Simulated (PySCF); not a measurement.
**Trend along the halogens: MCl molecules**

CCSD(T) with double-zeta basis sets in PySCF, for the lowest determinant that a PBE0 search found; no spin–orbit coupling. De refers to high-spin ground-configuration atoms.

| M | basis | reference, frozen orbitals | state (unpaired electrons) | Re (Å) | ωe (cm⁻¹) | De (eV) |
| --- | --- | --- | --- | --- | --- | --- |
| F | x2c-SVPall | RHF, 6 | singlet (closed shell) | 1.677 | 718 | 2.02 |
| Cl | cc-pV(D+d)Z | RHF, 10 | singlet (closed shell) | 2.035 | 513 | 1.89 |
| Br | cc-pVDZ-PP/cc-pV(D+d)Z | RHF, 9 | singlet (closed shell) | 2.189 | 409 | 1.78 |
| I | def2-SVP | RHF, 9 | singlet (closed shell) | 2.393 | 357 | 1.74 |
| At | def2-SVP | RHF, 9 | singlet (closed shell) | 2.498 | 329 | 1.69 |

The shortest bond is that of ClF (1.677 Å), the longest that of AtCl (2.498 Å).

The rows differ in basis set, which adds steps of its own.

Relativity is treated differently too: F spin-free X2C; Cl no relativity; Br scalar-relativistic core potentials; I scalar-relativistic core potentials; At scalar-relativistic core potentials.

Down a group bonds as a rule get longer and wavenumbers fall, partly through the reduced mass; this series shows no clear exception.

Correlated steps freeze the inner cores (6 to 10 orbitals); shallow outer-core shells are correlated. Correlated levels converge slowly with the basis: in double zeta they bind strong bonds too weakly, by up to about 1 eV, and carry superposition errors of some tenths. These are scalar-relativistic numbers at best; spin–orbit coupling would shift them, the dissociation energy most. Where the molecule has an RHF reference, its open-shell atoms are computed with UHF.
